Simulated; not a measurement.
Consider the ligand exchange at a Ti–O bond: `[CH3][Ti]([OH])([OH])[F]` + `O=C/C=C\O` → `[CH3][Ti-]1([OH])([F])[O]C=CC=[O+]1` + H₂O.

Computed with an electronic-structure code on PBE0-D4/def2-TZVP structures; ΔE is electronic, products minus reactants. CCSD(T)/CBS adds triple-zeta CCSD(T) − MP2 to the extrapolated MP2 energy (def2 sets, frozen cores). This one scheme is used for every species. DFT in def2-TZVPP. B3LYP here is the variant with VWN-RPA as its local correlation; programs differ in this. HSE06 is defined as in plane-wave codes. For Ti outer-core shells are correlated without core-valence functions, which leaves a few kJ/mol of doubt a bond. Scalar relativity is left out up to krypton. Each species was taken in one conformer, which may not be the lowest.

| level | ΔE (kcal/mol) | difference from CCSD(T)/CBS |
| --- | --- | --- |
| LDA (SPW92) | -6.6 | 5.5 |
| PBE-D4 | -6.9 | 5.2 |
| revPBE-D4 | -7.7 | 4.4 |
| BLYP-D4 | -8.5 | 3.6 |
| r2SCAN-D4 | -9.8 | 2.3 |
| B97M-V | -11.7 | 0.4 |
| PBE0-D4 | -8.9 | 3.2 |
| B3LYP-D4 | -9.9 | 2.2 |
| r2SCAN0-D4 | -10.9 | 1.2 |
| HSE06-D4 | -8.8 | 3.3 |
| BHLYP-D4 | -12.7 | -0.6 |
| CAM-B3LYP-D4 | -9.2 | 2.9 |
| ωB97X-V | -8.8 | 3.3 |
| ωB97M-V | -9.4 | 2.7 |
| B2PLYP | -8.3 | 3.8 |
| PBE-QIDH | -9.7 | 2.4 |
| PBE | -4.6 | 7.5 |
| revPBE | -3.0 | 9.1 |
| BLYP | -4.1 | 8.0 |
| PBE0 | -6.8 | 5.3 |
| B3LYP | -6.3 | 5.8 |
| r2SCANh | -9.4 | 2.7 |
| r2SCAN0 | -9.9 | 2.2 |
| HSE06 | -6.7 | 5.4 |
| BHLYP | -9.5 | 2.6 |
| CAM-B3LYP | -6.9 | 5.2 |
| LC-ωPBE | -5.8 | 6.3 |
| RPA@PBE/def2-TZVPP | -11.3 | 0.8 |
| HF/def2-SVP | -12.7 | -0.6 |
| MP2/def2-SVP | -9.3 | 2.8 |
| CCSD/def2-SVP | -11.1 | 1.0 |
| CCSD(T)/def2-SVP | -11.2 | 0.9 |
| HF/def2-TZVPP | -12.3 | -0.2 |
| MP2/def2-TZVPP | -10.1 | 2.0 |
| SCS-MP2/def2-TZVPP | -10.1 | 2.0 |
| CCSD/def2-TZVPP | -11.4 | 0.7 |
| HF/def2-QZVPP | -12.4 | -0.3 |
| SCS-MP2/def2-QZVPP | -10.3 | 1.8 |
| HF/CBS(def2) | -12.4 | -0.3 |
| CCSD/CBS(def2) | -12.0 | 0.1 |
| CCSD(T)/CBS | -12.1 | 0 |

(1) What do rigid-rotor, harmonic-oscillator terms from PBE0-D4/def2-TZVP frequencies (298.15 K, 1 bar) make of the CCSD(T)/CBS value? (Estimate.)

Largest T1 diagnostic among the species: 0.023, so the coupled-cluster value is less sure than usual.

## Answers

(1) The program gave: ΔZPE = -0.2 kcal/mol, ΔH = -11.7 kcal/mol, ΔS = -34 J/(mol·K), ΔG = -9.3 kcal/mol.

From PBE to PBE0 (25 % exact exchange), in def2-TZVPP and without D4, ΔE moves by −2.2 kcal/mol. Leaving LDA and LC-ωPBE aside and taking each functional with its dispersion term where it has one, the values spread over 5.8 kcal/mol, from BHLYP-D4 to PBE-D4. LDA lies −2.0 kcal/mol from PBE without D4. The D4 term adds −3.6 kcal/mol with B3LYP and −2.1 kcal/mol with PBE0; it sums over pairs of atoms, weighted by their polarisabilities, and B3LYP, whose exchange is more repulsive, gets the larger term.

CCSD(T)/CBS has its own doubt, a few kJ/mol and more with outer-core shells, so smaller differences from it don't rank the levels.

Wall times of runs on species here (3 to 16 atoms): CCSD(T)/def2-QZVPP single point, 1.4 s on 2 threads; PBE0-D4/def2-TZVPP single point (4 runs), 0.2 to 7.5 s each on 2 to 4 threads, plus one NVIDIA H100 GPU for one of the runs; HSE06-D4/def2-TZVPP single point (2 runs), 2.2 to 6 s each on 2 to 4 threads; B3LYP-D4/def2-TZVPP single point (4 runs), 0.25 to 7.5 s each on 2 to 4 threads, plus one NVIDIA H100 GPU for one of the runs; LC-wPBE/def2-TZVPP single point, 7.5 s on one NVIDIA H100 GPU, with 4 threads; PBE0-D4/def2-TZVP vibrational analysis (4 runs), 0.8 s to 3.3 min each on 2 to 4 threads, plus one NVIDIA H100 GPU for one of the runs. The processor was AMD EPYC 7R13 (where recorded). Some hosts and some GPUs were shared, and the program was a development build.
